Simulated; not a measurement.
Input (r2SCAN/def2-TZVPD):

Input:
```yaml
crystal:
  periodic: [false, false, false]
  atoms:
    - {symbol: C, position_ang: [-0.56687313, 0.45164240, -0.01738260]}
    - {symbol: F, position_ang: [0.52970873, -0.26358262, 0.01653168]}
    - {symbol: H, position_ang: [-1.36613982, -0.33761083, -0.04448949]}
basis:
  gaussian:
    orbitals: def2-TZVPD
hamiltonian:
  xc: {name: r2SCAN}
total_charge: -1
magnetization: {spin_polarized: true, initial_magnetization: 1}
```

Output:

```
Functional definition: r2SCAN
integrals: 0.01 GiB planned
422 factors; their error is unknown
mean field: 0.21 GiB planned
mean field evaluation 1: about -3750.1323 eV, gradient 6.8e1 eV
mean field evaluation 2: about -3717.0582 eV, gradient 1.1e2 eV
mean field evaluation 4: about -3764.4942 eV, gradient 1.8e1 eV
mean field evaluation 8: about -3766.3251 eV, gradient 1.4e-1 eV
mean field evaluation 16: about -3766.3161 eV, gradient 3.2e-4 eV
mean field -3766.31613569 eV, -138.4095650858 hartree, gradient 6.9e-5 eV, S^2 0.760751; 0 other end points of the search recorded, 0 dependent functions left out
reference -3766.31615236 eV, -138.4095656985 hartree; 9, 8 occupied and 77, 78 virtual orbitals, 422 factors
Total energy: -3766.31615236 eV, -138.4095656985 hartree
```

This state (charge -1, doublet) is run at the relaxed geometry of the species with charge 0 and multiplicity 1.
